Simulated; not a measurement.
`BN=CC` + `CB(O)[SiH3]` → `BB(C)O` + `C/C=N\[SiH3]` at 500 K and 1 bar (redistribution).

Computed with an electronic-structure code on PBE0-D4/def2-TZVP structures; ΔE is electronic, products minus reactants. CCSD(T)/CBS adds triple-zeta CCSD(T) − MP2 to the extrapolated MP2 energy (def2 sets, frozen cores). Each species was taken in one conformer, which may not be the lowest.

```json
{"species": "`BN=CC`", "CCSD(T)/CBS energy (Eh)": "-159.20986", "H − E (kJ/mol)": "246.2", "S (J/(mol·K))": "346.9"}
{"species": "`CB(O)[SiH3]`", "CCSD(T)/CBS energy (Eh)": "-431.35573", "H − E (kJ/mol)": "256.3", "S (J/(mol·K))": "402.9"}
{"species": "`BB(C)O`", "CCSD(T)/CBS energy (Eh)": "-166.44417", "H − E (kJ/mol)": "238.8", "S (J/(mol·K))": "372.6"}
{"species": "`C/C=N\\[SiH3]`", "CCSD(T)/CBS energy (Eh)": "-424.08411", "H − E (kJ/mol)": "261.1", "S (J/(mol·K))": "377.9"}
```

H − E and S are ideal-gas, rigid-rotor, harmonic terms from PBE0-D4/def2-TZVP, for one conformer and one mirror image of each species. 1 Eh = 2625.50 kJ/mol, R = 8.31446 J/(mol·K).

Problem. By hand: ΔE, ΔH, ΔS and ΔG.

Solution. ΔE = (-166.44417) + (-424.08411) − (-159.20986) − (-431.35573) = 0.03731 Eh = 98.0 kJ/mol. Δ(H − E) = 238.8 + 261.1 − 246.2 − 256.3 = -2.6, so ΔH = 95.4 kJ/mol. ΔS = 372.6 + 377.9 − 346.9 − 402.9 = 0.7 J/(mol·K). ΔG = 95.4 − 500 × (0.7)/1000 = 95.1 kJ/mol.

Problem. By hand: the equilibrium constant, and the temperature at which ΔG would vanish if ΔH and ΔS stayed fixed.

Solution. log₁₀ K = −ΔG/(RT ln 10) = -9.9. ΔG = 0 at ΔH/ΔS = 136286 K, far beyond where these terms or the molecules hold.

The number of gas molecules stays the same, so ΔS is small and ΔH decides. A doubt of 5 kJ/mol in ΔE shifts log₁₀ K by 0.5 here. Other conformers and mirror images would add mixing entropy, several J/(mol·K) or more a flexible species. Modes under 60 cm⁻¹, often nearly free rotors, make the harmonic entropy too high. These are equilibria of isolated gas molecules and say nothing of rates. Largest T1 diagnostic: 0.015 (customary marks: 0.02 for closed shells, 0.045 for open ones).

Wall times of runs on species here (10 to 11 atoms): PBE0-D4/def2-TZVP relaxation (4 runs), 18 to 97 s each; PBE0-D4/def2-TZVP vibrational analysis (4 runs), 1.7 to 3.1 min each. They ran on 2 threads of various Arm Neoverse and Intel Xeon processors. The hosts were shared, and the program was a development build.
